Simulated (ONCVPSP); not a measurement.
Before and after: ONCV potential for Fr (Z = 87)

Fr (Z = 87), optimised norm-conserving Vanderbilt (ONCV), made with ONCVPSP 4.0.1 (PW91, scalar-relativistic). Core [Xe] 4f14 5d10, reference 6s2 6p6 7s0.5 7p0.5. Waves: 6s+7s: rc 3.30 bohr, ncon 3, nbas 7, qcut 4.2 1/bohr, 2 projectors; 6p+7p: rc 3.90 bohr, ncon 4, nbas 7, qcut 2.9 1/bohr, 2 projectors; d scattering state at 0.24 Ha: rc 3.70 bohr, ncon 3, nbas 7, qcut 2.2 1/bohr, 3 projectors, debl 2.9 Ha. Local part: polynomial inside 2.55 bohr (lpopt 5, dvloc0 6 Ha). Core correction: none.

In the d channel the program set the typed energies aside and used 0.050, 2.950, 5.850 Ha.

Change: p: rc 2.82.

Cutoffs: the cutoffs (Ha) at which the residual kinetic energy of the hardest occupied pseudo-wave falls to 1 and 0.1 mHa per electron; they do not see the model core or the augmentation charge, which bear on the density cutoff. Errors are all-electron minus pseudo energies relative to the spin-unpolarised reference configuration.

Q: Predict the effect on cutoff, ghosts and configuration errors.

A: The potential gets harder (4.3 Ha and 5.8 Ha → 4.3 Ha and 15 Ha); both files keep a bound ghost (d); the errors of the 4 common tests hardly move. A smaller radius makes the pseudo-wave follow the all-electron one further in, where it bends more sharply, so more plane waves are needed.

```csv
quantity,base,changed
"cutoff, loose",4.3 Ha,4.3 Ha
"cutoff, tight",5.8 Ha,15 Ha
loose cutoff by channel,"s 4.3 Ha, p 3.1 Ha","s 4.3 Ha, p 3.1 Ha"
bound ghosts,d,d
GHOST(+) flags under 300 eV,d at 163.1 eV,d at 163.1 eV
"error for 6s2 6p6 7s1 7p0, meV [ΔE -0.79 eV]",-0.1,-0.1
"error for 6s2 6p6 7s0 7p0, meV [ΔE 3.27 eV]",-0.2,-0.1
"error for 6s2 6p6 7s0.5 7p0, meV [ΔE 0.74 eV]",-0.2,-0.2
"error for 6s1 6p6 7s1 7p0, meV [ΔE 32.59 eV]",-176,-200
s: phases at 3.34 bohr within 0.05 rad from the reference energy up to (Ha; the scan ends near 5),2.1,2.1
d: phases at 3.75 bohr within 0.05 rad from the reference energy up to (Ha; the scan ends near 5),0.2,0.2
```

Base: The cutoffs count occupied waves only; projector 3 of the d channel, the hardest unoccupied one, needs 62 Ha at the loose tolerance. Changed file: The cutoffs count occupied waves only; projector 3 of the d channel, the hardest unoccupied one, needs 62 Ha at the loose tolerance. A true bound ghost makes a file unfit for plane-wave use even where its test errors are small: the radial tests pick states by their node count and pass the ghost by.

Run times: of two timed runs behind this, the shorter needed 7.5 s of wall time and the longer 8 s, on one thread (processor not recorded).
